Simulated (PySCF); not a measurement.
A species of formula C4H10Si has this rotational fingerprint, computed with PBE0-D3(BJ)/def2-SVP geometry optimisation, gas phase in PySCF:

| Item | Value |
| --- | --- |
| Rotational constants | A = 6100, B = 2366, C = 1894 MHz |
| Dipole components | \|μa\| = 0.05 D, \|μb\| = 0.28 D, \|μc\| = 0.25 D |
| Inertial defect | -29.65 u·Å² |
| κ | -0.78 |

Question: Which structure is it? (One computed conformer of each.)
A. `[CH2:1]=[CH:2][SiH2:3][CH2:4][CH3:5]` with C1–C2–Si3–C4 4°, C2–Si3–C4–C5 180°
B. `[CH2:1]=[CH:2][CH2:3][SiH2:4][CH3:5]` with C1–C2–C3–Si4 103°, C2–C3–Si4–C5 -61°
C. `[CH2:1]=[C:2]([CH3:3])[SiH2:4][CH3:5]` with C1–C2–Si4–C5 -123°

Answer: B. It is C=CC[SiH2]C, an asymmetric top, point group C1. The candidates at the same level (rigid rotor, commonest isotopes):

```tsv
SMILES	A (MHz)	B (MHz)	C (MHz)	μa (D)	μb (D)	μc (D)	Δ (u·Å²)	point group	rotor
C=C[SiH2]CC	8324	2003	1680	0.09	0.84	0.02	-12.18	near Cs	near-prolate asymmetric top
C=C(C)[SiH2]C	5813	2527	2058	0.04	0.75	0.45	-41.38	C1	asymmetric top
C=CC[SiH2]C	6100	2366	1894	0.05	0.28	0.25	-29.65	C1	asymmetric top
```

`C=C[SiH2]CC` has A 36 % too high; `C=C(C)[SiH2]C` has C 9 % too high. No structure here is proved a minimum.

Time and hardware: 3 timed runs behind this (PBE0-D3(BJ)/def2-SVP geometry optimisation; inputs of 15 atoms) took 37 to 73 s of wall time each, on one thread of Arm Neoverse V1 (where recorded). Some hosts were shared with other jobs.
